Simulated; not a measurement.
Reactions of `C[CH](C)[Mg][F]`.

Isolated molecules relaxed with PBE0-D4/def2-TZVP; ΔE leaves out vibrations. CBS: MP2 limit from def2 TZ/QZ plus the TZ coupled-cluster correction, frozen cores. This one scheme is used for every species. Double bonds are as drawn, so ΔE can hold a change between cis and trans. def2 core potentials past Kr. For Ge, In, Mg, Se outer-core shells are correlated without core-valence functions, which leaves a few kJ/mol of doubt a bond. Scalar relativity is left out up to krypton. Each species was taken in one conformer, which may not be the lowest.

Order these by ΔE at CCSD(T)/CBS, lowest first. (Estimate.)
A. `C[CH](C)[Mg][F]` + `[Cl][AlH][Cl]` → `[CH3][Al]([Cl])[Cl]` + `C[CH2][Mg][F]`
B. `C[CH](C)[Mg][F]` + `C/N=C/[SeH]` → `C/N=C\[Se]C` + `C[CH2][Mg][F]`
C. `C[CH](C)[Mg][F]` + CH₃SH → `C[S][Mg][F]` + propane
D. `C[CH](C)[Mg][F]` + `S[SiH2][SeH]` → `C[Se][SiH2]S` + `C[CH2][Mg][F]`
E. `C[CH](C)[Mg][F]` + `[NH2][InH][OH]` → `CC(C)[O][InH][NH2]` + `[F][MgH]`
F. `C[CH](C)[Mg][F]` + `[OH][GeH]([OH])[Cl]` → `C[O][GeH]([OH])[Cl]` + `C[CH2][Mg][F]`

C (-36.4 kcal/mol), A (-15.0 kcal/mol), B (-5.1 kcal/mol), D (-2.9 kcal/mol), E (+6.9 kcal/mol), F (+10.9 kcal/mol).

Largest T1 diagnostic: 0.016, for `[NH2][InH][OH]`.

Wall times of runs on species here: PBE0-D4/def2-TZVP vibrational analysis (13 runs), 5.5 s to 3.1 min each. They ran on 2 to 4 threads of various AMD EPYC, Arm Neoverse and Intel Xeon processors (where recorded), plus one NVIDIA H100 GPU for one of the runs. Some shared hosts and GPUs; development build.
